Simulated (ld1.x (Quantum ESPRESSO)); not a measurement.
calcium (Ca): TM semilocal pseudisation with PBEsol, scalar-relativistic reference atom.

ld1.x (Quantum ESPRESSO) 7.5 was run on this input:

```
&input
   title='Ca', zed=20., rel=1, dft='PBESOL', iswitch=3,
   config='[Ar] 3d0 4s2 4p0',
   nld=3, rlderiv=3.35, eminld=-4.0, emaxld=5.0, deld=0.02
 /
 &inputp
   pseudotype=1, tm=.true., lloc=2,
   nlcc=.true., rcore=1.00,
   file_pseudopw='Ca.pp', file_wfcaegen='ae.wfc', file_wfcncgen='nc.wfc'
 /
3
4S  1  0   2.00   0.00  3.10  3.10  0.0
3P  2  1   6.00   0.00  1.55  1.55  0.0
3D  3  2   0.00   0.00  1.80  1.80  0.0
 &test
   configts(1)='3p6 3d0 4s2 4p0'
 /
```

Command:

```bash
ld1.x < Ca.in > Ca.out
```

Resulting log (shortened: banner, matrices, multipoles, cross overlaps and the repeated all-electron block are left out):

```
Program LD1 v.7.5
     --------------------------- All-electron run ----------------------------

     Ca
     scalar relativistic calculation

     atomic number is 20.00
     dft =PBESOL   lsd =0 sic =0 latt =0  beta=0.20 tr2=1.0E-14
     Exchange-correlation= PBESOL
                           (   1   4  10   8   0   0   0)
     mesh =1169 r(mesh) =  99.90979 a.u. xmin = -7.00 dx = 0.01250
     1 Ry =  13.60569312 eV, c = 137.03599908

     n l     nl                  e(Ry)          e(Ha)          e(eV)
     1 0     1S 1( 2.00)      -289.8824      -144.9412     -3944.0511
     2 0     2S 1( 2.00)       -30.4110       -15.2055      -413.7628
     2 1     2P 1( 6.00)       -24.5832       -12.2916      -334.4710
     3 0     3S 1( 2.00)        -3.4513        -1.7257       -46.9580
     3 1     3P 1( 6.00)        -2.0543        -1.0271       -27.9495
     3 2     3D 1( 0.00)        -0.1438        -0.0719        -1.9562
     4 0     4S 1( 2.00)        -0.2767        -0.1383        -3.7646
     4 1     4P 1( 0.00)        -0.1019        -0.0509        -1.3863

     final scf error:  3.7E-15 reached in  23 iterations

     Etot =   -1358.937655 Ry,    -679.468828 Ha,  -18489.288711 eV

     Ekin =    1367.967178 Ry,     683.983589 Ha,   18612.141628 eV
     Encl =   -3229.319737 Ry,   -1614.659869 Ha,  -43937.133341 eV
     Eh   =     572.616251 Ry,     286.308126 Ha,    7790.840989 eV
     Exc  =     -70.201347 Ry,     -35.100674 Ha,    -955.137987 eV

     normalization and overlap integrals

     s(1S/1S) =  1.000000  <r> =   0.0769  <r2> =    0.0080  r(max) =   0.0506
     s(2S/2S) =  1.000000  <r> =   0.3647  <r2> =    0.1576  r(max) =   0.2987
     s(2P/2P) =  1.000000  <r> =   0.3280  <r2> =    0.1332  r(max) =   0.2477
     s(3S/3S) =  1.000000  <r> =   1.1570  <r2> =    1.5459  r(max) =   0.9918
     s(3P/3P) =  1.000000  <r> =   1.2720  <r2> =    1.9110  r(max) =   1.0427
     s(3D/3D) =  1.000000  <r> =   2.3651  <r2> =    7.8784  r(max) =   1.2735
     s(4S/4S) =  1.000000  <r> =   4.0111  <r2> =   18.4472  r(max) =   3.3763
     s(4P/4P) =  1.000000  <r> =   5.3606  <r2> =   33.4681  r(max) =   4.3897

     ------------------------ End of All-electron run ------------------------

     --------------------- Generating NC pseudopotential ---------------------

      Generating local pot.: lloc=2, matching radius rcloc =   1.8000

      Computing core charge for nlcc:

       r > 1.00 : true rho core
       r < 1.00 : rho core = a sin(br)/r    a=   2.82  b=   2.20

      Integrated core pseudo-charge :   2.47

      Wfc   4S  rcut= 3.093  Using Troullier-Martins method

      Wfc   3P  rcut= 1.536  Using Troullier-Martins method

     ------------------- End of pseudopotential generation -------------------

     Computing logarithmic derivative in   3.35529
     Computing logarithmic derivative in   3.35529
     Computing the partial wave expansion
     R is outside the sphere for l=    0 j= 0.00
     R is outside the sphere for l=    1 j= 0.00
       no projector for channel:   2

     ---------------------- Testing the pseudopotential ----------------------

     Ca
     scalar relativistic calculation

     atomic number is 20.00   valence charge is  8.00
     dft =PBESOL   lsd =0 sic =0 latt =0  beta=0.20 tr2=1.0E-14
     mesh =1169 r(mesh) =  99.90979 xmin = -7.00 dx = 0.01250

     n l     nl             e AE (Ry)        e PS (Ry)    De AE-PS (Ry)
     2 1     3P   1( 6.00)       -2.05425       -2.05426        0.00001
     3 2     3D   1( 0.00)       -0.14378       -0.14378       -0.00000
     1 0     4S   1( 2.00)       -0.27669       -0.27669        0.00000
     3 1     4P   1( 0.00)       -0.10189       -0.10241        0.00052

     eps = 1.1E-15  iter =  4

     Etot =   -1358.937655 Ry,    -679.468828 Ha,  -18489.288711 eV
     Etotps =   -46.898244 Ry,     -23.449122 Ha,    -638.083110 eV

     Ekin =      21.974733 Ry,      10.987366 Ha,     298.981469 eV
     Encl =    -102.561139 Ry,     -51.280569 Ha,   -1395.415383 eV
     Ehrt =      33.143631 Ry,      16.571816 Ha,     450.942078 eV
     Ecxc =     -10.540575 Ry,      -5.270288 Ha,    -143.411831 eV
     (Ecc =      -2.253184 Ry,      -1.126592 Ha,     -30.656129 eV)
     Epseu=      11.085107 Ry,       5.542553 Ha,     150.820558 eV

     ---------------------- End of pseudopotential test ----------------------
```

Generation and configuration tests took about 0.9 s on one core of a shared server CPU.

Transferability test of the new file with ld1.x, input:

```
&input
   title='Ca', zed=20., rel=1, dft='PBESOL', iswitch=2,
   config='[Ar] 3d0 4s2 4p0'
 /
 &test
   file_pseudo='Ca.pp', nconf=8,
   configts(1)='3p6 3d0 4s2 4p0',
   configts(2)='3p6 3d0 4s1 4p0',
   configts(3)='3p6 3d0 4s0 4p0',
   configts(4)='3p6 3d0 4s1.5 4p0',
   configts(5)='3p6 3d0.5 4s1.5 4p0',
   configts(6)='3p6 3d1 4s1 4p0',
   configts(7)='3p6 3d0 4s0 4p2',
   configts(8)='3p6 3d1 4s0 4p0'
 /
```

```bash
ld1.x < Ca.test.in > Ca.test.out
```

Pseudopotential blocks of its output, shortened (energy terms left out):

```
     ---------------------- Testing the pseudopotential ----------------------

     n l     nl             e AE (Ry)        e PS (Ry)    De AE-PS (Ry)
     2 1     3P   1( 6.00)       -2.05425       -2.05426        0.00001
     3 2     3D   1( 0.00)       -0.14378       -0.14378       -0.00000
     1 0     4S   1( 2.00)       -0.27669       -0.27669        0.00000
     3 1     4P   1( 0.00)       -0.10189       -0.10241        0.00052

     eps = 1.7E-15  iter = 16

     Etot =   -1358.937655 Ry,    -679.468828 Ha,  -18489.288711 eV
     Etotps =   -46.898243 Ry,     -23.449122 Ha,    -638.083106 eV

     ---------------------- End of pseudopotential test ----------------------

          ---------------------- Testing the pseudopotential ----------------------

     n l     nl             e AE (Ry)        e PS (Ry)    De AE-PS (Ry)
     2 1     3P   1( 6.00)       -2.56021       -2.55351       -0.00670  !
     3 2     3D   1( 0.00)       -0.61297       -0.60900       -0.00397
     1 0     4S   1( 1.00)       -0.65724       -0.65679       -0.00046
     3 1     4P   1( 0.00)       -0.43447       -0.43496        0.00049

     eps = 7.6E-15  iter = 17

     Etot =   -1358.474246 Ry,    -679.237123 Ha,  -18482.983708 eV
     Etotps =   -46.435050 Ry,     -23.217525 Ha,    -631.781039 eV
     dEtot_ae =       0.463409 Ry
     dEtot_ps =       0.463193 Ry,   Delta E=       0.000216 Ry

     ---------------------- End of pseudopotential test ----------------------

          ---------------------- Testing the pseudopotential ----------------------

     n l     nl             e AE (Ry)        e PS (Ry)    De AE-PS (Ry)
     2 1     3P   1( 6.00)       -3.15945       -3.14463       -0.01482  !
     3 2     3D   1( 0.00)       -1.16697       -1.15775       -0.00922  !
     1 0     4S   1( 0.00)       -1.05424       -1.05599        0.00176
     3 1     4P   1( 0.00)       -0.77324       -0.77533        0.00209

     eps = 9.0E-15  iter = 13

     Etot =   -1357.615669 Ry,    -678.807835 Ha,  -18471.302175 eV
     Etotps =   -45.576467 Ry,     -22.788234 Ha,    -620.099429 eV
     dEtot_ae =       1.321986 Ry
     dEtot_ps =       1.321776 Ry,   Delta E=       0.000210 Ry

     ---------------------- End of pseudopotential test ----------------------

          ---------------------- Testing the pseudopotential ----------------------

     n l     nl             e AE (Ry)        e PS (Ry)    De AE-PS (Ry)
     2 1     3P   1( 6.00)       -2.29402       -2.29116       -0.00286
     3 2     3D   1( 0.00)       -0.36617       -0.36457       -0.00160
     1 0     4S   1( 1.50)       -0.46164       -0.46141       -0.00023
     3 1     4P   1( 0.00)       -0.26212       -0.26270        0.00057

     eps = 2.2E-15  iter = 16

     Etot =   -1358.753655 Ry,    -679.376828 Ha,  -18486.785263 eV
     Etotps =   -46.714290 Ry,     -23.357145 Ha,    -635.580297 eV
     dEtot_ae =       0.184000 Ry
     dEtot_ps =       0.183953 Ry,   Delta E=       0.000047 Ry

     ---------------------- End of pseudopotential test ----------------------

          ---------------------- Testing the pseudopotential ----------------------

     n l     nl             e AE (Ry)        e PS (Ry)    De AE-PS (Ry)
     2 1     3P   1( 6.00)       -1.95087       -1.94478       -0.00609  !
     3 2     3D   1( 0.50)       -0.08130       -0.07927       -0.00203
     1 0     4S   1( 1.50)       -0.25240       -0.25368        0.00128
     3 1     4P   1( 0.00)       -0.09056       -0.09074        0.00018

     eps = 7.8E-15  iter = 16

     Etot =   -1358.860570 Ry,    -679.430285 Ha,  -18488.239909 eV
     Etotps =   -46.820140 Ry,     -23.410070 Ha,    -637.020455 eV
     dEtot_ae =       0.077086 Ry
     dEtot_ps =       0.078103 Ry,   Delta E=      -0.001018 Ry

     ---------------------- End of pseudopotential test ----------------------

          ---------------------- Testing the pseudopotential ----------------------

     n l     nl             e AE (Ry)        e PS (Ry)    De AE-PS (Ry)
     2 1     3P   1( 6.00)       -1.89631       -1.88856       -0.00776  !
     3 2     3D   1( 1.00)       -0.05520       -0.05404       -0.00117
     1 0     4S   1( 1.00)       -0.24284       -0.24606        0.00322
     3 1     4P   1( 0.00)       -0.08938       -0.09024        0.00087

     eps = 2.6E-15  iter = 22

     Etot =   -1358.770270 Ry,    -679.385135 Ha,  -18487.011320 eV
     Etotps =   -46.727837 Ry,     -23.363918 Ha,    -635.764607 eV
     dEtot_ae =       0.167385 Ry
     dEtot_ps =       0.170406 Ry,   Delta E=      -0.003021 Ry

     ---------------------- End of pseudopotential test ----------------------

          ---------------------- Testing the pseudopotential ----------------------

     n l     nl             e AE (Ry)        e PS (Ry)    De AE-PS (Ry)
     2 1     3P   1( 6.00)       -2.24549       -2.22769       -0.01779  !
     3 2     3D   1( 0.00)       -0.29690       -0.28736       -0.00954  !
     1 0     4S   1( 0.00)       -0.36297       -0.36265       -0.00032
     3 1     4P   1( 2.00)       -0.17434       -0.17430       -0.00004

     eps = 9.6E-15  iter = 19

     Etot =   -1358.574168 Ry,    -679.287084 Ha,  -18484.343218 eV
     Etotps =   -46.535665 Ry,     -23.267833 Ha,    -633.149979 eV
     dEtot_ae =       0.363487 Ry
     dEtot_ps =       0.362578 Ry,   Delta E=       0.000909 Ry

     ---------------------- End of pseudopotential test ----------------------

          ---------------------- Testing the pseudopotential ----------------------

     n l     nl             e AE (Ry)        e PS (Ry)    De AE-PS (Ry)
     2 1     3P   1( 6.00)       -2.28308       -2.26859       -0.01450  !
     3 2     3D   1( 1.00)       -0.41089       -0.40655       -0.00434
     1 0     4S   1( 0.00)       -0.54994       -0.55553        0.00559  !
     3 1     4P   1( 0.00)       -0.35186       -0.35376        0.00190

     eps = 7.1E-15  iter = 15

     Etot =   -1358.377158 Ry,    -679.188579 Ha,  -18481.662759 eV
     Etotps =   -46.330464 Ry,     -23.165232 Ha,    -630.358075 eV
     dEtot_ae =       0.560497 Ry
     dEtot_ps =       0.567779 Ry,   Delta E=      -0.007282 Ry

     ---------------------- End of pseudopotential test ----------------------
```
